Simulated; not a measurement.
`C#C[Si](N)(O)S` at its PBE0-D4/def2-TZVP geometry, where that method's forces vanish. Charge 0, multiplicity 1.

```xyz
11

C    -0.9117   -2.3297   -0.5428
C    -0.4162   -1.2493   -0.3371
Si    0.3406    0.3916   -0.0708
N     0.1443    0.7750    1.5636
O     1.9126    0.3537   -0.5325
S    -0.5804    1.8790   -1.2856
H    -1.3524   -3.2836   -0.7229
H     0.2993    1.7118    1.8970
H     0.2747    0.0806    2.2809
H     2.1060    0.0510   -1.4217
H    -1.8169    1.6199   -0.8282
```

(1) What forces (eV/Å) does r2SCAN-D4/def2-TZVPP give on these atoms in the Gaussian-basis code of the program? (Best estimate.)

Results:

(1) Computed: 
```
C1  -0.169 -0.369 -0.074
C2   0.161  0.340  0.079
Si3 -0.078 -0.113 -0.021
N4  -0.008  0.011 -0.008
O5   0.069  0.020  0.019
S6  -0.013  0.057 -0.046
H7   0.023  0.049  0.009
H8   0.007  0.006  0.037
H9   0.009  0.004  0.034
H10  0.009 -0.008 -0.031
H11 -0.009  0.002  0.004
```

Wall times of runs on this molecule (11 atoms): PBE0-D4/def2-TZVPP single point, 4.3 s; PBE0-D4/def2-TZVP vibrational analysis, 3.8 min. They ran on 4 threads of Arm Neoverse V1. The hosts were shared, and the program was a development build.
